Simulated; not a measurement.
The astatine ion At73+, 12 electrons, occupied as [Ne] 3s2.

Method: non-relativistic Kohn-Sham, PBE, spin-polarised, spherical densities, point nucleus; relativity is left out, which matters for an element this heavy; computed with a radial shooting solver on a logarithmic mesh with Libxc functionals.

Energy parts (hartree):
total: -14375.5272
kinetic: 14375.0199
electron-nucleus: -29606.2837
Hartree: 1007.2847
exchange-correlation: -151.5481

Orbitals (lengths in bohr, moments of r in powers of bohr; r(max) is where P^2 peaks; r(90%) holds 90 % of the orbital's charge):
orbital  occ.  eigenvalue (hartree)  r(90%)  <1/r>   r(max)
1s          2             -3374.805  0.0316  84.48  0.01181
2s          2             -763.6194   0.112  20.26  0.06359
2p          6             -748.1543  0.0998  20.24  0.04922
3s          2             -323.5018   0.247  8.681   0.1641

The highest occupied level is 3s at -8802.9 eV. The density falls to 0.001 e/bohr^3 at r = 0.48 bohr. For comparison, the ionisation energy in NIST's Atomic Spectra Database is 9830 eV (theoretical). In exact Kohn-Sham theory the highest level is minus the ionisation energy, but local and semilocal functionals leave it too shallow, through self-interaction and a potential that decays too fast; potentials with the right tail come closer. Virial ratio -V/T = 2.00004. Summed over all electrons, <r^2> = 0.1078 bohr^2, which gives a Langevin (diamagnetic) susceptibility term of -0.0854 x 10^-6 cm^3/mol. The electron density at the nucleus is 4.429e+05 e/bohr^3.

Time and hardware: the calculation behind this took 0.1 s on one thread (processor not recorded).
